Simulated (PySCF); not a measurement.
Rn (radon, neutral) across methods

[Xe] 4f14 5d10 6s1 6p6 7p1, high-spin 3P determinant (an excited configuration). All numbers are calculated (PySCF 2.14, a scalar-relativistic core potential, in aug-cc-pwCVDZ-PP with ECP60MDF (6s5p4d1f, 48 functions)).

| method | E (hartree) | mean ε 6p α (eV) | mean ε 6p β (eV) | mean ε 7p α (eV) | Σ⟨r²⟩ (bohr²) | ⟨S²⟩ |
| --- | --- | --- | --- | --- | --- | --- |
| PBE0 | -287.7924 | -13.884 | -12.765 | -1.265 | 103.8 | 2.003 |
| r2SCAN | -287.9102 | -12.962 | -12.089 | -0.938 | 103.9 | 2.005 |
| PBE | -287.8263 | -12.470 | -11.834 | -0.974 | 103.7 | 2.001 |
| LDA | -287.4689 | -12.614 | -12.054 | -0.890 | 103.2 | 2.000 |
| HSE06 | -287.7899 | -13.441 | -12.350 | -0.980 | 103.9 | 2.002 |
| BP86 | -287.9752 | -12.581 | -11.990 | -1.040 | 103.5 | 2.001 |
| UHF | -286.57417 | -17.189 | -14.324 | -1.761 | 105.2 | 2.015 |
| TPSS | -287.7123 | -12.580 | -11.901 | -0.931 | 104.0 | 2.001 |
| LC-wPBE | -287.8055 | -16.584 | -15.238 | -2.130 | 103.6 | 2.002 |

Energies and moments cover only the electrons outside the core potential. Spin-orbit coupling, absent here, splits the open shell strongly. The outer electron is Rydberg-like, and this basis confines it to a smaller radius and binds it less than a complete one would.
